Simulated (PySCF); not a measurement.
Ligand exchange on a metal centre used in film growth or etching (Hf NH2-N(CH3)2). Gas-phase values, no solvent. One relaxed conformer stands for each flexible species; it need not be the lowest.

All values below come from TPSSh-D3(BJ)/def2-TZVP // PBE-D3(BJ)/def2-SVP in PySCF. 

```json
[
 {"species": "0 of 4 NH2 replaced by N(CH3)2 ([Hf(NH2)4])", "charge on the central atom (Mulliken) (e)": "1.42", "HOMO–LUMO gap (eV)": "5.79", "HOMO (eV)": "-5.89", "coordination number": "4"},
 {"species": "2 of 4 NH2 replaced by N(CH3)2 ([Hf(NH2)2(N(CH3)2)2])", "charge on the central atom (Mulliken) (e)": "1.23", "HOMO–LUMO gap (eV)": "5.23", "HOMO (eV)": "-5.24", "coordination number": "6"},
 {"species": "3 of 4 NH2 replaced by N(CH3)2 ([Hf(NH2)(N(CH3)2)3])", "charge on the central atom (Mulliken) (e)": "1.12", "HOMO–LUMO gap (eV)": "5.21", "HOMO (eV)": "-5.17", "coordination number": "7"},
 {"species": "4 of 4 NH2 replaced by N(CH3)2", "charge on the central atom (Mulliken) (e)": "0.95", "HOMO–LUMO gap (eV)": "5.09", "HOMO (eV)": "-5.11", "coordination number": "8"}
]
```
